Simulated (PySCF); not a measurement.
Cost against size for one kind of job: PBE0-D3(BJ)/def2-SVP geometry optimisation, gas phase in PySCF 2.14.0; work: geometry optimisation from a GFN2-xTB start shaken at random. Hardware: one thread, Arm Neoverse V2 (aarch64), on a shared host. Times come from a shared host and carry two figures at best. Peak memory is the resident size of the whole Python process, interpreter and libraries included.

```
                                                            species (SMILES)  atoms  electrons  basis functions  SCF cycles  gradient evaluations  wall time  peak memory
                                                       B[C@@H]1C[Se][C@@H]1F     12         72              132          51                     8          ?            ?
                                                               Pc1ccc(Cl)cc1     14         74              150          53                     8       68 s     0.59 GiB
                                            COC1[S][Al]([CH3])([CH3])<-[S]=1     17         86              169          73                    10          ?            ?
                                         C[N+]#[C-]->[In]([CH3])([CH3])[CH3]     19         98              170          59                     8    2.2 min     0.72 GiB
                                        [SiH3][N]([SiH3])[GeH]1[CH]=CC=[CH]1     19        102              193          94                    14          ?            ?
[O+]#[C-]->[Ru+]1234([SH])(<-[C-]#[O+])<-[cH]5[cH]->1[cH]->2[cH-]->3[cH]->45     17        124              205         130                    16    9.3 min      1.2 GiB
```

**Question.** Estimate the withheld figures.

**Answer.** `B[C@@H]1C[Se][C@@H]1F`: 50 s, 0.52 GiB; `COC1[S][Al]([CH3])([CH3])<-[S]=1`: 2.1 min, 0.67 GiB; `[SiH3][N]([SiH3])[GeH]1[CH]=CC=[CH]1`: 6.3 min, 0.93 GiB.

**Question.** Which species took longest, and how many times the shortest run?

**Answer.** `[O+]#[C-]->[Ru+]1234([SH])(<-[C-]#[O+])<-[cH]5[cH]->1[cH]->2[cH-]->3[cH]->45`, at 9.3 min: about 11 times the shortest (50 s).
